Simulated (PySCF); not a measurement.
BF₃H₃N, SMILES [NH3+][B-](F)(F)F. Heavy atoms are numbered as in [B-:1]([F:2])([F:3])([F:4])[NH3+:5]. Hydrogens are named by the atom that carries them.

Geometry optimised at PBE-D3(BJ)/def2-SVP.

The numbers are results of CAM-B3LYP/def2-TZVP (PySCF), not measurements.

ESP charges are fitted to the potential on shells at 1.4 to 2.0 van der Waals radii. Atomic charges (e), one atom of each kind:

```json
[
 {"atom": "B1", "Mulliken": "0.57", "meta-Löwdin": "0.70", "ESP fit": "1.00", "IAO": "(withheld)", "Löwdin": "-1.38"},
 {"atom": "F2", "Mulliken": "-0.32", "meta-Löwdin": "-0.38", "ESP fit": "-0.42", "IAO": "(withheld)", "Löwdin": "0.23"},
 {"atom": "N5 (NH3)", "Mulliken": "-0.48", "meta-Löwdin": "-0.37", "ESP fit": "-0.85", "IAO": "(withheld)", "Löwdin": "0.09"},
 {"atom": "H on N5", "Mulliken": "0.29", "meta-Löwdin": "0.27", "ESP fit": "0.37", "IAO": "(withheld)", "Löwdin": "0.20"}
]
```

Q: Complete the blanks. (The exact figures need the calculation; the answer reports its results.)

A: 
- B1, IAO: 0.81
- F2, IAO: -0.41
- N5 (NH3), IAO: -0.49
- H on N5, IAO: 0.31

Q: Give the Mayer and Wiberg (Löwdin basis) orders of the bonds. (Estimate from the structure and the level; the computed values follow.)

A: 
```csv
bond,Mayer,Wiberg
B1–F2,1.08,1.93
B1–F3,1.08,1.93
B1–F4,1.08,1.93
B1–N5,0.63,0.98
```
